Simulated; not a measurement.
Task: Isoelectronic series with 4 electrons, each ion in its NIST ground configuration. All-electron calculation, Dirac Kohn-Sham, PBE, spin-unpolarised, spherical densities, point nucleus. Program: a radial shooting solver on a logarithmic mesh with Libxc functionals. Total energies (hartree) and mean radii <r> (bohr):

| ion | configuration | E (hartree) | 2s1/2 | 1s1/2 |
|---|---|---|---|---|
| Cd44+ | [He] 2s2 | -2900.37588 | 0.1233 | 0.03025 |
| I49+ | [He] 2s2 | -3572.72690 | 0.1102 | 0.02710 |
| Ce54+ | [He] 2s2 | -4325.3884 | 0.09921 | 0.02446 |
| Eu59+ | [He] 2s2 | -5162.8964 | 0.08992 | 0.02222 |
| Er64+ | [He] 2s2 | -6090.6925 | 0.08191 | 0.02028 |
| Ta69+ | [He] 2s2 | -7115.3410 | 0.07491 | 0.01859 |
| Pt74+ | [He] 2s2 | -8244.8245 | 0.06871 | 0.01708 |
| Bi79+ | [He] 2s2 | -9488.9553 | 0.06316 | 0.01572 |
| Ra84+ | [He] 2s2 | -10859.9636 | 0.05814 | 0.01449 |
| Np89+ | [He] 2s2 | -12373.3621 | 0.05355 | 0.01337 |
| Cf94+ | [He] 2s2 | -14049.2670 | 0.04930 | 0.01232 |
| Hs104+ | [He] 2s2 | -18006.1983 | 0.04160 | 0.01040 |

Estimate the row of Lr99+ ([He] 2s2).

Result: E (hartree) -15914.5085; 2s1/2 0.04534; 1s1/2 0.01134.

Run times: 13 timed runs behind this took 0.02 to 0.03 s of wall time each (median 0.02 s), on one thread (processor not recorded).
